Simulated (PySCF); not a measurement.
## Structure from 2D NMR

Compound of formula C7H8FOP. Correlations simulated from computed shifts and the bond graph:

HSQC (one-bond C–H):
```tsv
δH	δC
7.93	137.5
7.47	121.6
1.48	21.7
```

COSY cross peaks (H two or three bonds apart, from the bond graph; peaks can be absent where the dihedral angle is near 90°):
```tsv
δH	δH
7.96	1.48
7.93	7.47
```

HMBC (two and three bonds, from the bond graph):
```tsv
δH	δC
7.96	137.5, 135.2, 21.7
7.93	175.4, 137.5, 135.2, 121.6
7.47	175.4, 137.5, 135.2, 121.6
1.48	135.2
```

Carbons without hydrogens: δ 175.4, 135.2.

PySCF 2.14 calculation with geometry: GFN2-xTB and shielding tensors at PBE0/pcSseg-1 (GIAO); in vacuum, one averaged value for each set of equivalent atoms, non-relativistic Hamiltonian, one conformer.

References, each an isolated molecule treated in the same way: 1H (σ = 31.72 ppm) and 13C (σ = 186.93 ppm) vs TMS.

Exchangeable hydrogens are left out of these lists.

Q: Work out the connectivity.

A: `C[P@@H](=O)C1=CC=C(F)C=C1`.

Atom-mapped SMILES (the numbers label the heavy atoms): `[CH3:1][P@@H:2](=[O:3])[c:4]1[cH:5][cH:6][c:7]([F:8])[cH:9][cH:10]1`. Hydrogens are named by the atom that carries them.

δC 175.4 is C7, an aromatic carbon bearing fluorine. δC 137.5 is C5/C10, an aromatic CH (δH 7.93). δC 135.2 is C4, a substituted aromatic carbon. δC 121.6 is C6/C9, an aromatic CH (δH 7.47). δC 21.7 is C1, a methyl carbon bonded to P (δH 1.48). HMBC from δH 7.96 reaches the proton-free carbon C4. HMBC from δH 7.93 reaches the proton-free carbons C7, C4. HMBC from δH 7.47 reaches the proton-free carbons C7, C4. HMBC from δH 1.48 reaches the proton-free carbon C4. COSY links 7.96–1.48, 7.93–7.47.

The data come from this structure; uniqueness wasn't tested.

Shifts are as computed. Against solution values, carbons near 30 ppm lie about +3 ppm off and those near 130 ppm about +5 ppm. Of 1211 compounds with measured shifts, 218 miss one by over three times the rms of a fit or turn the order of signals round; such compounds aren't used in these exercises.

The PBE0/pcSseg-1 NMR shielding run behind this (18 atoms in its input) took 1.9 min of wall time on one thread (processor not recorded).
